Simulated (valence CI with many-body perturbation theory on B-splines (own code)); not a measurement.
## Hyperfine factors and g values of At72+

Calculated by valence CI with perturbative core correlation (CI+MBPT): three valence electrons over a frozen Dirac-Fock core [Ne], a basis of 11 s, 11 p, 9 d, 7 f, 5 g, 2 h, 1 i functions for each j, with the one-electron correlation potential Σ1, the two-electron term Σ2, the three-electron term Σ3, Breit, model QED; selected CI, second order for the rest (own B-spline code, finite nucleus).

No measured spectrum was set against this ion. As an estimate, large intervals hold to a few tenths of a per cent, small ones and those within an open d or f shell to about a per cent.

A/g_I is the dipole constant over the nuclear g factor μ/I (μ in nuclear magnetons, uniformly magnetised nucleus), B/Q the quadrupole constant per barn. Both hold the static response of the core; the bare values leave it out. Large factors of s and p1/2 electrons are usually good to 5 to 10 %; those of open d and f shells near neutrality can be off by tens of per cent, and small factors of p3/2, d and f electrons come from cancelling terms and can be off by a factor of two or in sign, in half-filled shells by more. B is blank for J = 1/2, where it vanishes, and for nearly pure S terms. Energies count from the lowest level.

Levels are named by their leading jj configuration (3d3/2^4 stands for four electrons in 3d with j = 3/2), which in mixed levels can hold well under half, so a name can repeat and another be missing. Letters in brackets count levels of one name in rising energy.

```tsv
Level	E (× 10³ cm⁻¹)	g	A/g_I (MHz)	A/g_I bare	B/Q (MHz/b)	B/Q bare
(3s^2 3p1/2) J=1/2	0.00	0.640	4020000	3960000		
(3s 3p1/2^2) J=1/2	1705.7	2.053	1.17e+07	1.15e+07		
(3s^2 3p3/2) J=3/2	5734.5	1.315	361000	360000	740000	732000
(3s 3p1/2 3p3/2) J=3/2 [a]	7136.7	1.608	2470000	2430000	602000	596000
(3s 3p1/2 3p3/2) J=5/2	7316.3	1.322	3330000	3270000	646000	639000
(3s 3p1/2 3p3/2) J=3/2 [b]	7498.4	0.969	382000	382000	307000	304000
(3s 3p1/2 3p3/2) J=1/2	7610.4	1.282	-4600000	-4500000		
(3s^2 3d3/2) J=3/2	8006.5	0.831	40900	48500	190000	192000
(3s 3p1/2 3d3/2) J=3/2 [a]	9126.1	0.791	-456000	-440000	298000	298000
(3s^2 3d5/2) J=5/2	9157.2	1.186	112000	116000	150000	152000
(3p1/2^2 3p3/2) J=3/2	9260.6	0.984	266000	268000	447000	443000
(3s 3p1/2 3d3/2) J=5/2	9339.9	1.006	3240000	3180000	83400	87200
(3s 3p1/2 3d3/2) J=1/2	9603.1	0.408	-4910000	-4810000		
(3s 3p1/2 3d3/2) J=3/2 [b]	9694.4	1.264	2800000	2750000	168000	168000
(3s 3p1/2 3d5/2) J=5/2 [a]	10595	1.345	1090000	1070000	142000	145000
(3s 3p1/2 3d5/2) J=7/2	10743	1.226	2290000	2260000	70200	74000
(3s 3p1/2 3d5/2) J=5/2 [b]	10838	1.030	-33400	-25400	146000	148000
(3s 3p1/2 3d5/2) J=3/2	10875	1.111	-2880000	-2820000	82000	83900
(3p1/2^2 3d3/2) J=3/2	11225	0.774	198000	199000	130000	133000
(3p1/2^2 3d5/2) J=5/2	12637	1.185	66500	75100	120000	123000
(3s 3p3/2^2) J=5/2	12978	1.434	2630000	2590000	101000	100000
(3s 3p3/2^2) J=1/2	13342	1.939	1.18e+07	1.15e+07		
(3s 3p3/2^2) J=3/2	13410	1.185	-1920000	-1870000	-79000	-78100
(3p1/2 3p3/2^2) J=5/2	14814	1.182	1660000	1640000	44500	44200
(3p1/2 3p3/2^2) J=3/2	14881	1.424	77100	87500	-8400	-8510
(3p1/2 3p3/2^2) J=1/2	15038	1.119	6860000	6730000		
(3s 3p3/2 3d3/2) J=3/2 [a]	15078	1.259	916000	907000	17200	14500
(3s 3p3/2 3d3/2) J=1/2 [a]	15102	1.699	2240000	2210000		
(3s 3p3/2 3d3/2) J=5/2 [a]	15145	1.179	850000	843000	360000	355000
(3s 3p3/2 3d3/2) J=7/2	15146	1.205	1890000	1860000	834000	828000
(3s 3p3/2 3d3/2) J=3/2 [b]	15433	0.990	629000	625000	-374000	-369000
(3s 3p3/2 3d3/2) J=5/2 [b]	15539	0.973	-302000	-288000	388000	388000
(3s 3p3/2 3d3/2) J=1/2 [b]	15606	0.612	2810000	2760000		
(3s 3p3/2 3d5/2) J=9/2	16133	1.315	1460000	1440000	898000	892000
(3s 3p3/2 3d5/2) J=5/2 [a]	16346	1.338	2220000	2190000	-399000	-393000
(3s 3p3/2 3d5/2) J=7/2 [a]	16421	1.256	951000	940000	417000	415000
(3s 3p3/2 3d5/2) J=3/2 [a]	16463	1.133	-1110000	-1080000	-420000	-415000
(3s 3p3/2 3d5/2) J=7/2 [b]	16617	1.191	-227000	-214000	433000	432000
(3s 3p3/2 3d5/2) J=1/2	16693	0.731	-3790000	-3710000		
(3p1/2 3p3/2 3d3/2) J=5/2 [a]	16695	0.944	1070000	1060000	-53600	-51700
```

The calculation behind this took 85 s (wall time) on one thread of Arm Neoverse V2. The host was shared with other jobs.
